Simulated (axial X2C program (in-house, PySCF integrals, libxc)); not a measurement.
**Photoelectron levels of McC⁻ by EOM-IP-CCSD**

Computed with an in-house all-electron X2C program for linear molecules (integrals from PySCF): two-component X2C with atomic mean-field Coulomb and Gaunt terms, Gaussian nuclei, basis Mc dyall-acv3z, C dyall-av3z with contracted cores.

R = 2.113 Å (0.960 times 2.201 Å, the PBE0 minimum at charge -1 for the lowest determinant).

Vertical detachment energies of McC⁻ to the states of McC:

```tsv
Ω of McC	vertical detachment energy (eV)	above lowest (cm⁻¹)	ionised spinor	one-hole weight
1/2	1.535	0	38% C pσ, 20% C pπ, 14% Mc pπ	0.91
3/2	1.615	651	70% C pπ, 23% Mc pπ	0.90
```

This point took 41 s on 1 thread of Arm Neoverse N1 (shared host).

Reference electrons by ω block (each with its −ω partner): 1/2: 33, 3/2: 18, 5/2: 8, 7/2: 2. 20 electrons of McC⁻ correlated (inner shells frozen), 88 natural virtual spinors (a truncated set); levels can be off by some tenths of an eV. Roots sought by Ω: (1/2: 4, 3/2: 3, 5/2: 1); rows need 60 % one-particle weight and stop where some Ω has no more roots. Missing are any skipped roots, higher Ω and states of a further excitation; these come out far too high here and may in truth be low or lowest. T1 of the reference 0.031 (Lee–Taylor). Number of frozen shells: Mc 6 s, 5 p, 3 d, 2 f; C 1 s. Large amplitudes in the reference (orbital relaxation or multireference character) lower the reliability.
